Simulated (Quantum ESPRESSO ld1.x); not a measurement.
Input file for ld1.x (Quantum ESPRESSO 7.5):

```
 &input
    atom='Bk',
    iswitch=1,
    rel=2,
    dft='SL1-NOC',
    config='[Rn] 5f9',
    rel_dist='average',
    verbosity='high',
    lsmall=.true.,
    prefix='ld1',
    max_out_wfc=37,
    file_charge='ld1.rho',
 /
```

Command: `OMP_NUM_THREADS=1 ld1.x < ld1.in > ld1.out`

Output (excerpt):

```
     Program LD1 v.7.5 starts

     --------------------------- All-electron run ----------------------------

     dirac relativistic calculation

     atomic number is 97.00
     dft =SL1-NOC   lsd =0 sic =0 latt =0  beta=0.20 tr2=1.0E-14
     Exchange-correlation= SL1-NOC
                           (   2   0   0   0   0   0   0)
     mesh =2149 r(mesh) = 100.41273 a.u. xmin = -8.00 dx = 0.00800
     1 Ry =  13.60569312 eV, c = 137.03599908

     n l j   nl                  e(Ry)          e(Ha)          e(eV)
     Spin orbit split results
     1 0 0.5 1S 1( 2.00)   -9740.010274963   -4870.005137481-132519.5908160
     2 0 0.5 2S 1( 2.00)   -1863.763562307    -931.881781153 -25357.7950826
     2 1 0.5 2P 1( 2.00)   -1802.025851530    -901.012925765 -24517.8107356
     2 1 1.5 2P 1( 4.00)   -1430.911255206    -715.455627603 -19468.5394246
     3 0 0.5 3S 1( 2.00)    -481.107804617    -240.553902309  -6545.8051487
     3 1 0.5 3P 1( 2.00)    -452.735549640    -226.367774820  -6159.7809543
     3 1 1.5 3P 1( 4.00)    -365.756563906    -182.878281953  -4976.3715662
     4 0 0.5 4S 1( 2.00)    -128.001008707     -64.000504353  -1741.5424439
     4 1 0.5 4P 1( 2.00)    -114.915365308     -57.457682654  -1563.5031955
     4 1 1.5 4P 1( 4.00)     -91.498794728     -45.749397364  -1244.9045222
     3 2 1.5 3D 1( 4.00)    -321.541310819    -160.770655409  -4374.7924014
     3 2 2.5 3D 1( 6.00)    -304.400782208    -152.200391104  -4141.5836291
     5 0 0.5 5S 1( 2.00)     -30.185706535     -15.092853268   -410.6974598
     5 1 0.5 5P 1( 2.00)     -24.858370111     -12.429185055   -338.2153553
     5 1 1.5 5P 1( 4.00)     -18.914394835      -9.457197417   -257.3434517
     4 2 1.5 4D 1( 4.00)     -70.887954252     -35.443977126   -964.4797517
     4 2 2.5 4D 1( 6.00)     -66.641924547     -33.320962274   -906.7095745
     6 0 0.5 6S 1( 2.00)      -5.422579476      -2.711289738    -73.7779523
     5 2 1.5 5D 1( 4.00)     -11.119132088      -5.559566044   -151.2834990
     5 2 2.5 5D 1( 6.00)     -10.227190892      -5.113595446   -139.1480208
     4 3 2.5 4F 1( 6.00)     -39.389051026     -19.694525513   -535.9153407
     4 3 3.5 4F 1( 8.00)     -38.220604130     -19.110302065   -520.0178108
     6 1 0.5 6P 1( 2.00)      -3.833556737      -1.916778369    -52.1581965
     6 1 1.5 6P 1( 4.00)      -2.870055947      -1.435027973    -39.0491005
     5 3 2.5 5F 1( 3.86)      -1.790158301      -0.895079151    -24.3563445
     5 3 3.5 5F 1( 5.14)      -1.668256366      -0.834128183    -22.6977842
     Averaged results
     1 0     1S 1( 2.00)   -9740.010274963   -4870.005137481-132519.5908160
     2 0     2S 1( 2.00)   -1863.763562307    -931.881781153 -25357.7950826
     2 1     2P 1( 6.00)   -1554.616120647    -777.308060324 -21151.6298616
     3 0     3S 1( 2.00)    -481.107804617    -240.553902309  -6545.8051487
     3 1     3P 1( 6.00)    -394.749559151    -197.374779575  -5370.8413622
     4 0     4S 1( 2.00)    -128.001008707     -64.000504353  -1741.5424439
     4 1     4P 1( 6.00)     -99.304318255     -49.652159127  -1351.1040800
     3 2     3D 1(10.00)    -311.256993653    -155.628496826  -4234.8671380
     5 0     5S 1( 2.00)     -30.185706535     -15.092853268   -410.6974598
     5 1     5P 1( 6.00)     -20.895719927     -10.447859963   -284.3007529
     4 2     4D 1(10.00)     -68.340336429     -34.170168215   -929.8176454
     6 0     6S 1( 2.00)      -5.422579476      -2.711289738    -73.7779523
     5 2     5D 1(10.00)     -10.583967371      -5.291983685   -144.0022121
     4 3     4F 1(14.00)     -38.721367086     -19.360683543   -526.8310379
     6 1     6P 1( 6.00)      -3.191222877      -1.595611438    -43.4187992
     5 3     5F 1( 9.00)      -1.720500052      -0.860250026    -23.4085957

     final scf error:  6.2E-15 reached in  28 iterations

     Etot =  -64908.934882 Ry,  -32454.467441 Ha, -883131.048941 eV

     Ekin =   82319.598506 Ry,   41159.799253 Ha, 1120015.195281 eV
     Encl = -169731.387561 Ry,  -84865.693781 Ha,-2309313.172497 eV
     Eh   =   24022.595036 Ry,   12011.297518 Ha,  326844.056084 eV
     Exc  =   -1519.740863 Ry,    -759.870432 Ha,  -20677.127809 eV

     normalization and overlap integrals

     s(1S/1S) =  1.000000  <r> =   0.0126  <r2> =    0.0002  r(max) =   0.0073
     LC norm =  0.85486082 + SC norm =  0.14513918 =  1.00000000
     s(2S/2S) =  1.000000  <r> =   0.0518  <r2> =    0.0033  r(max) =   0.0442
     LC norm =  0.96535590 + SC norm =  0.03464410 =  1.00000000
     s(2P/2P) =  1.000000  <r> =   0.0416  <r2> =    0.0022  r(max) =   0.0319
     LC norm =  0.96520868 + SC norm =  0.03479132 =  1.00000000
     s(2P/2P) =  1.000000  <r> =   0.0526  <r2> =    0.0034  r(max) =   0.0408
     LC norm =  0.97128496 + SC norm =  0.02871504 =  1.00000000
     s(3S/3S) =  1.000000  <r> =   0.1351  <r2> =    0.0211  r(max) =   0.1261
     LC norm =  0.98798974 + SC norm =  0.01201026 =  1.00000000
     s(3P/3P) =  1.000000  <r> =   0.1265  <r2> =    0.0188  r(max) =   0.1164
     LC norm =  0.98802761 + SC norm =  0.01197239 =  1.00000000
     s(3P/3P) =  1.000000  <r> =   0.1460  <r2> =    0.0248  r(max) =   0.1355
     LC norm =  0.98982758 + SC norm =  0.01017242 =  1.00000000
     s(4S/4S) =  1.000000  <r> =   0.2917  <r2> =    0.0963  r(max) =   0.2784
     LC norm =  0.99553006 + SC norm =  0.00446994 =  1.00000000
     s(4P/4P) =  1.000000  <r> =   0.2890  <r2> =    0.0952  r(max) =   0.2740
     LC norm =  0.99563162 + SC norm =  0.00436838 =  1.00000000
     s(4P/4P) =  1.000000  <r> =   0.3266  <r2> =    0.1212  r(max) =   0.3114
     LC norm =  0.99632432 + SC norm =  0.00367568 =  1.00000000
     s(3D/3D) =  1.000000  <r> =   0.1254  <r2> =    0.0185  r(max) =   0.1041
     LC norm =  0.98992122 + SC norm =  0.01007878 =  1.00000000
     s(3D/3D) =  1.000000  <r> =   0.1311  <r2> =    0.0200  r(max) =   0.1083
     LC norm =  0.99035509 + SC norm =  0.00964491 =  1.00000000
     s(5S/5S) =  1.000000  <r> =   0.5963  <r2> =    0.3977  r(max) =   0.5719
     LC norm =  0.99847429 + SC norm =  0.00152571 =  1.00000000
     s(5P/5P) =  1.000000  <r> =   0.6156  <r2> =    0.4258  r(max) =   0.5812
     LC norm =  0.99857567 + SC norm =  0.00142433 =  1.00000000
     s(5P/5P) =  1.000000  <r> =   0.6954  <r2> =    0.5428  r(max) =   0.6553
     LC norm =  0.99883378 + SC norm =  0.00116622 =  1.00000000
     s(4D/4D) =  1.000000  <r> =   0.3206  <r2> =    0.1184  r(max) =   0.2968
     LC norm =  0.99653334 + SC norm =  0.00346666 =  1.00000000
     s(4D/4D) =  1.000000  <r> =   0.3315  <r2> =    0.1264  r(max) =   0.3064
     LC norm =  0.99669574 + SC norm =  0.00330426 =  1.00000000
     s(6S/6S) =  1.000000  <r> =   1.3085  <r2> =    1.9126  r(max) =   1.1940
     LC norm =  0.99962647 + SC norm =  0.00037353 =  1.00000000
     s(5D/5D) =  1.000000  <r> =   0.7637  <r2> =    0.6623  r(max) =   0.6986
     LC norm =  0.99904199 + SC norm =  0.00095801 =  1.00000000
     s(5D/5D) =  1.000000  <r> =   0.7911  <r2> =    0.7109  r(max) =   0.7213
     LC norm =  0.99909906 + SC norm =  0.00090094 =  1.00000000
     s(4F/4F) =  1.000000  <r> =   0.3151  <r2> =    0.1156  r(max) =   0.2570
     LC norm =  0.99703086 + SC norm =  0.00296914 =  1.00000000
     s(4F/4F) =  1.000000  <r> =   0.3203  <r2> =    0.1193  r(max) =   0.2611
     LC norm =  0.99709801 + SC norm =  0.00290199 =  1.00000000
     s(6P/6P) =  1.000000  <r> =   1.4513  <r2> =    2.3658  r(max) =   1.2934
     LC norm =  0.99969917 + SC norm =  0.00030083 =  1.00000000
     s(6P/6P) =  1.000000  <r> =   1.6934  <r2> =    3.2200  r(max) =   1.5057
     LC norm =  0.99978078 + SC norm =  0.00021922 =  1.00000000
     s(5F/5F) =  1.000000  <r> =   1.1306  <r2> =    1.5511  r(max) =   0.8670
     LC norm =  0.99952667 + SC norm =  0.00047333 =  1.00000000
     s(5F/5F) =  1.000000  <r> =   1.1641  <r2> =    1.6496  r(max) =   0.8810
     LC norm =  0.99954947 + SC norm =  0.00045053 =  1.00000000

     LC charge = 94.13587782 + SC charge =  0.86412219 = 95.00000000

     ------------------------ End of All-electron run ------------------------
```

Run on one thread of a shared host, so times are rough (Intel(R) Xeon(R) Processor @ 2.60GHz): 0.78 s of CPU time, 0.81 s wall, 28 iterations on 2149 mesh points.
